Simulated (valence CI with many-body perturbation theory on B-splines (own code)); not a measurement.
## E1 transitions of Mt XCVI

Method: valence CI with perturbative core correlation (CI+MBPT): four valence electrons over a frozen Dirac-Fock core [Ne], radial functions for each j: 11 s, 11 p, 10 d, 8 f, 5 g, 2 h, with the one-electron correlation potential Σ1, the two-electron term Σ2, the three-electron term Σ3, Breit, model QED; selected CI, second order for the rest, scaled by the run's own slope (own B-spline code, finite nucleus).

The last digits are not significant, and no measured levels were compared; by estimate large intervals hold to a few tenths of a per cent, small ones and those within an open d or f shell to about a per cent. Among the levels kept, up to 700 cm⁻¹ of a level comes from second order outside the variational space, and about a tenth of that is noise between levels of different J, which matters for small intervals.

Lines 101 to 150 of 522 in falling wavelength, among levels below 9122.2 eV, chosen from the strongest by gf and those to the six lowest levels. Wavelengths and rates use the calculated energies. Electric multipoles are in the length gauge with retardation, E1 and E2 with the static RPA response of the core. Weak lines are less certain than strong ones. Lines between different terms over intervals too small for the method are left out, as are lines whose strength nearly cancels. The highest levels of a list are the least certain.

Levels are named by their leading jj configuration (3d3/2^4 stands for four electrons in 3d with j = 3/2), which in mixed levels can hold well under half, so a name can repeat and another be missing. Letters in brackets count levels of one name in rising energy.

```
λ vac (Å)                           Upper                           Lower   A (s⁻¹)  log gf  Branch %
    14.23  (3s 3p1/2 3d3/2 3d5/2) J=1 [c]          (3s^2 3d3/2^2) J=0 [a]  9.85e+11   -1.05       0.5
    14.22  (3s 3p1/2 3p3/2 3d5/2) J=2 [d]      (3s 3p1/2 3p3/2^2) J=1 [b]  3.11e+12   -0.33       2.4
    14.21          (3s^2 3p3/2 3d5/2) J=1              (3s^2 3p3/2^2) J=0  2.77e+12   -0.60      74.8
    14.21  (3s 3p1/2 3d3/2 3d5/2) J=2 [b]  (3s 3p1/2 3p3/2 3d3/2) J=2 [c]  1.25e+12   -0.72      17.9
    14.20      (3s 3p1/2 3d5/2^2) J=4 [b]  (3s 3p1/2 3p3/2 3d5/2) J=3 [c]  5.56e+11   -0.82       9.9
    14.20  (3s 3p1/2 3p3/2 3d5/2) J=4 [b]          (3s 3p1/2 3p3/2^2) J=3  1.55e+12   -0.38      16.6
    14.20          (3s^2 3d3/2 3d5/2) J=2          (3s^2 3p3/2 3d3/2) J=1  1.93e+12   -0.53       0.9
    14.18      (3s 3p3/2^2 3d5/2) J=2 [a]                (3s 3p3/2^3) J=2  3.55e+12   -0.27       7.4
    14.16      (3s 3p3/2^2 3d5/2) J=3 [b]                (3s 3p3/2^3) J=2  7.81e+11   -0.78       0.6
    14.16      (3s 3p1/2 3d5/2^2) J=3 [b]  (3s 3p1/2 3p3/2 3d5/2) J=3 [c]  6.57e+11   -0.86       8.3
    14.16       (3p1/2^2 3p3/2 3d5/2) J=1           (3p1/2^2 3p3/2^2) J=0  1.80e+12   -0.79      14.1
    14.16  (3s 3p1/2 3d3/2 3d5/2) J=2 [a]  (3s 3p1/2 3p3/2 3d3/2) J=1 [a]  1.45e+12   -0.66      25.7
    14.16          (3s^2 3p1/2 3d5/2) J=2          (3s^2 3p1/2 3p3/2) J=1  2.61e+12   -0.41      88.5
    14.16      (3s 3p1/2 3d5/2^2) J=3 [a]  (3s 3p1/2 3p3/2 3d5/2) J=2 [b]  6.42e+11   -0.87      11.6
    14.15  (3s 3p1/2 3d3/2 3d5/2) J=2 [c]  (3s 3p1/2 3p3/2 3d3/2) J=1 [c]  1.05e+12   -0.80       0.9
    14.14          (3s 3p1/2^2 3d5/2) J=3          (3s 3p1/2^2 3p3/2) J=2  2.35e+12   -0.31      92.7
    14.13  (3s 3p1/2 3p3/2 3d5/2) J=2 [c]      (3s 3p1/2 3p3/2^2) J=1 [a]  2.64e+12   -0.40      16.9
    14.10      (3s 3p1/2 3d3/2 3d5/2) J=5      (3s 3p1/2 3p3/2 3d3/2) J=4  2.49e+12   -0.09      95.4
    14.10  (3s 3p1/2 3d3/2 3d5/2) J=3 [a]  (3s 3p1/2 3p3/2 3d3/2) J=2 [a]  2.17e+12   -0.34      61.2
    14.09      (3s 3p3/2^2 3d5/2) J=2 [c]                (3s 3p3/2^3) J=1  4.97e+12   -0.13       2.4
    14.09       (3p1/2^2 3p3/2 3d5/2) J=3  (3s 3p1/2 3p3/2 3d3/2) J=2 [b]  3.01e+12   -0.20      24.3
    14.08          (3s^2 3d3/2 3d5/2) J=1          (3s^2 3p3/2 3d3/2) J=1  1.31e+12   -0.93       0.7
    14.08      (3s 3p1/2 3d5/2^2) J=2 [a]  (3s 3p1/2 3p3/2 3d5/2) J=3 [a]  7.32e+11   -0.96      12.5
    14.07          (3s^2 3d3/2 3d5/2) J=1          (3s^2 3p3/2 3d3/2) J=0  1.42e+12   -0.90       0.7
    14.07  (3s 3p1/2 3d3/2 3d5/2) J=2 [c]  (3s 3p1/2 3p3/2 3d3/2) J=1 [b]  1.06e+12   -0.80       0.9
    14.07  (3s 3p1/2 3p3/2 3d5/2) J=3 [a]      (3s 3p1/2 3p3/2^2) J=2 [a]  3.62e+12   -0.12      82.3
    14.07  (3s 3p1/2 3p3/2 3d5/2) J=1 [c]      (3s 3p1/2 3p3/2^2) J=1 [a]  1.70e+12   -0.82      17.8
    14.07       (3p1/2^2 3d3/2 3d5/2) J=1       (3p1/2^2 3p3/2 3d3/2) J=1  9.86e+11   -1.06      32.2
    14.06  (3s 3p1/2 3d3/2 3d5/2) J=4 [b]  (3s 3p1/2 3p3/2 3d3/2) J=3 [a]  1.09e+12   -0.54      10.4
    14.04  (3s 3p1/2 3p3/2 3d5/2) J=2 [c]      (3s 3p1/2 3p3/2^2) J=2 [b]  8.75e+11   -0.89       5.6
    14.03  (3s 3p1/2 3p3/2 3d5/2) J=1 [b]          (3s 3p1/2 3p3/2^2) J=0  1.60e+12   -0.85       5.7
    14.00  (3s 3p1/2 3d3/2 3d5/2) J=1 [a]  (3s 3p1/2 3p3/2 3d3/2) J=1 [a]  1.28e+12   -0.95      39.6
    13.99          (3s^2 3p3/2 3d5/2) J=3              (3s^2 3p3/2^2) J=2  4.79e+12   -0.01      97.0
    13.99  (3s 3p1/2 3p3/2 3d5/2) J=3 [d]      (3s 3p1/2 3p3/2^2) J=2 [b]  2.81e+12   -0.24       3.2
    13.98  (3s 3p1/2 3d3/2 3d5/2) J=2 [a]  (3s 3p1/2 3p3/2 3d3/2) J=2 [a]  1.04e+12   -0.82      18.5
    13.98  (3s 3p1/2 3d3/2 3d5/2) J=4 [c]      (3s 3p1/2 3p3/2 3d3/2) J=4  3.81e+11   -1.00       4.0
    13.98       (3p1/2^2 3d3/2 3d5/2) J=4          (3s 3p1/2 3d3/2^2) J=3  7.36e+11   -0.71      25.1
    13.97           (3p1/2^2 3d5/2^2) J=4  (3s 3p1/2 3d3/2 3d5/2) J=4 [b]  4.65e+11   -0.91       9.3
    13.96      (3s 3p1/2 3d5/2^2) J=1 [b]  (3s 3p1/2 3p3/2 3d5/2) J=1 [c]  1.55e+12   -0.87      20.7
    13.96  (3s 3p1/2 3d3/2 3d5/2) J=1 [a]      (3s 3p1/2 3p3/2 3d3/2) J=0  1.46e+12   -0.89      45.3
    13.95              (3s^2 3d5/2^2) J=0          (3s^2 3p3/2 3d5/2) J=1  6.44e+12   -0.73      96.1
    13.93  (3s 3p1/2 3p3/2 3d5/2) J=4 [c]          (3s 3p1/2 3p3/2^2) J=3  2.46e+12   -0.19       7.2
    13.93  (3s 3p1/2 3d3/2 3d5/2) J=4 [d]  (3s 3p1/2 3p3/2 3d3/2) J=3 [c]  1.56e+12   -0.39       0.9
    13.93           (3p1/2^2 3d5/2^2) J=2       (3p1/2^2 3p3/2 3d5/2) J=2  2.32e+12   -0.47      41.6
    13.92      (3s 3p1/2 3d5/2^2) J=3 [a]  (3s 3p1/2 3p3/2 3d5/2) J=3 [b]  2.76e+12   -0.25      50.0
    13.90      (3s 3p1/2 3d5/2^2) J=2 [b]  (3s 3p1/2 3p3/2 3d5/2) J=2 [b]  1.71e+12   -0.61      23.9
    13.90          (3s^2 3d3/2 3d5/2) J=4          (3s^2 3p3/2 3d3/2) J=3  2.62e+12   -0.17       1.5
    13.89      (3s 3p1/2 3d5/2^2) J=1 [b]  (3s 3p1/2 3p3/2 3d5/2) J=2 [c]  1.12e+12   -1.01      14.9
    13.86              (3s^2 3d5/2^2) J=2          (3s^2 3p3/2 3d5/2) J=2  3.73e+12   -0.27      62.6
    13.85           (3p1/2^2 3d5/2^2) J=0       (3p1/2^2 3p3/2 3d5/2) J=1  4.02e+12   -0.94      60.8
```

Run time: the run behind this needed 3.5 min on one thread of Arm Neoverse N1. The host was shared with other jobs.
